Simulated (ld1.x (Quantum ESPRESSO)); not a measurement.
# Lr (Z = 103), PAW: configuration errors across variants

ld1.x (Quantum ESPRESSO) 7.5 input, shortened:

```
&input
   title='Lr', zed=103., rel=2, dft='PBE', iswitch=3,
   config='[Rn] 5f14 6d0 7s1.75 7p1.25', rel_dist='average'
 /
 &inputp
   pseudotype=3, lpaw=.true., tm=.true., lloc=-2, rcloc=1.95,
   nlcc=.false.,
   which_augfun='BG', rmatch_augfun=1.30
 /
8
6S  1  0   2.00   0.00  1.50  2.00  0.0
7S  2  0   1.75   0.00  1.50  2.00  0.0
6P  2  1   6.00   0.00  2.40  2.70  0.0
7P  3  1   1.25   0.00  2.40  2.70  0.0
6D  3  2   0.00   0.00  2.20  2.95  0.0
6D  3  2   0.00   0.15  2.20  2.95  0.0
5F  4  3  14.00   0.00  1.55  1.70  0.0
5F  4  3   0.00  -0.75  1.55  1.70  0.0
 &test
   configts(1)='5f14 6s2 6p6 6d0 7s1.75 7p1.25'
 /
```

Open shells are filled in proportion to 2j + 1 (rel_dist='average').

All-electron excitation energies from the reference (eV): (1) 5f14 6s2 6p6 6d0 7s2 7p1 -1.141; (2) 5f14 6s2 6p6 6d0 7s2 7p0 2.867; (3) 5f14 6s2 6p6 6d0 7s1 7p0 17.685.

4 further variants failed, have other tests or too few solved ones, and are left out.

Errors AE − PS in meV (a dash: test not solved or not reliable):

| change | (1) | (2) | (3) | bound ghosts |
| --- | --- | --- | --- | --- |
| base | +0.1 | -1.5 | -21 | not determined |
| all radii but the core radius scaled by about 0.79 (s 1.56, p 2.12, d 2.32, f 1.34 bohr, rcut 1.18/1.88/1.72/1.22); local potential all-electron potential smoothed inside 1.52 bohr (lloc = -2); augmentation BG, radius 1.02 bohr | -0.2 | -12 | -46 | not determined |
| all radii but the core radius scaled by about 0.85 (s 1.70, p 2.28, d 2.50, f 1.44 bohr, rcut 1.26/2.04/1.86/1.32); local potential all-electron potential smoothed inside 1.66 bohr (lloc = -2); augmentation BG, radius 1.10 bohr | -0.3 | -12 | -35 | not determined |

Q: Give the same row for: all radii but the core radius scaled by about 0.96 (s 1.92, p 2.58, d 2.82, f 1.62 bohr, rcut 1.44/2.30/2.10/1.48); local potential all-electron potential smoothed inside 1.86 bohr (lloc = -2); augmentation BG, radius 1.24 bohr.

A: 0.0, -1.6, -22; bound ghosts: not determined.

Timing: 4 timed runs behind this needed 6.3 to 7.5 s of wall time each, on one thread (processor not recorded).
